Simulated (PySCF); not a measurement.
Input for PySCF:
```python
from pyscf import gto, scf, dft, solvent

mol = gto.Mole()
mol.atom = '''
    F     0.021375   -1.053067   -0.803315
    C     0.000000   -0.000000   -0.000000
    F    -0.201725    1.121215   -0.675948
    F    -0.995967   -0.074357    0.870197
    F     1.176317    0.006210    0.609066
'''
mol.basis = 'cc-pvdz'
mol.charge = 1
mol.spin = 1
mol.verbose = 4
mol.build()

mf = dft.UKS(mol)
mf.xc = 'b3lyp'
mf = mf.PCM()
mf.with_solvent.method = 'IEF-PCM'
mf.with_solvent.eps = 1.8819
mf.with_solvent.lebedev_order = 11
mf.kernel()
mf.analyze()
```

Question: Give the <S^2> at the level B3LYP/cc-pVDZ, IEF-PCM(n-hexane) (PySCF).

Answer: 0.754

Question: Predict the number of basis functions from B3LYP/cc-pVDZ, IEF-PCM(n-hexane).

Answer: 70

Question: What total energy does B3LYP/cc-pVDZ, IEF-PCM(n-hexane) give?

Answer: -437.000080 Ha

These values belong to the state on which the SCF converged, which isn't shown to be the lowest. The CF4 cation is held here at a tetrahedral geometry with four equal C–F bonds. That isn't a minimum for it: it is Jahn–Teller unstable and tends to lose a fluorine atom.
